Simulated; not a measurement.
The numbers below are computed, except where a source is named.
Ta II, configuration [Xe] 4f14 5d3 6s1. Code: a radial shooting solver on a logarithmic mesh with Libxc functionals. Model: scalar-relativistic Kohn-Sham, PBE, spin-polarised, spherical densities, finite nucleus; open shells are filled with parallel spins first (spin-orbit coupling, left out, can overturn this in heavy ions); Fermi nuclear charge, rms radius 5.3507 fm.

Normalised radial functions P(r) = r R(r), r in bohr:

```
   r/bohr * 5p up, o 4f down, + 6p up (the largest magnitude, 1.27, reaches the edge; | marks zero, & curves that meet)
 0.000689                             &
0.0008085                             &
0.0009413                             &
 0.001105                             &
 0.001286                             &
 0.001509                             &
 0.001757                             &
 0.002062                             &
   0.0024                             &
 0.002816                             &
 0.003279                             &
 0.003848                             &
 0.004479                             &
 0.005257                             &*
  0.00612                             &*
 0.007181                             &*
  0.00836                             &*
 0.009811                             &*
  0.01142                             o+*
   0.0134                             o+*
   0.0156                             o+ *
  0.01831                             o+ *
  0.02132                             o+  *
  0.02502                             o+  *
  0.02912                             o+   *
  0.03417                             o +  *
  0.03978                             o +  *
  0.04669                             o +  *
  0.05435                             |&  *
  0.06378                             |& *
  0.07425                             +&
  0.08714                            *+ o
   0.1014                         *  +|  o
    0.119                       *   + |    o
   0.1386                      *    + |      o
   0.1626                      *    + |         o
   0.1893                        *  + |            o
   0.2222                            *+                o
   0.2587                             |+ *                o
   0.3035                             | +     *              o
   0.3534                             |  +       *              o
   0.4147                             |  +       *               o
   0.4827                             | +     *                  o
   0.5665                             +*                       o
   0.6595                       *   + |                      o
   0.7739                *        +   |                   o
    0.901          *             +    |               o
    1.057        *              +     |            o
    1.231        *                +   |        o
    1.444          *                + |      o
    1.682              *              |+  o
    1.973                   *         |  o +
    2.297                      *      | o     +
    2.696                         *   |o         +
    3.138                           * o           +
    3.683                            *o           +
    4.288                             &          +
    5.032                             &        +
    5.858                             &     +
    6.874                             &   +
    8.002                             & +
    9.391                             &+
    10.93                             &
    12.83                             &
```

5p up: eigenvalue -47.130 eV, 3 radial nodes at r = 0.0804, 0.234, 0.584 bohr, <r> = 1.30 bohr, 90 % of the charge inside 1.91 bohr. 4f down: eigenvalue -31.474 eV, 0 radial nodes, <r> = 0.637 bohr, 90 % of the charge inside 1.06 bohr. 6p up (empty): eigenvalue -7.084 eV, 4 radial nodes at r = 0.0803, 0.233, 0.572, 1.58 bohr, <r> = 3.95 bohr, 90 % of the charge inside 5.81 bohr.

The calculation behind this took 0.46 s (wall time) on one thread (processor not recorded).
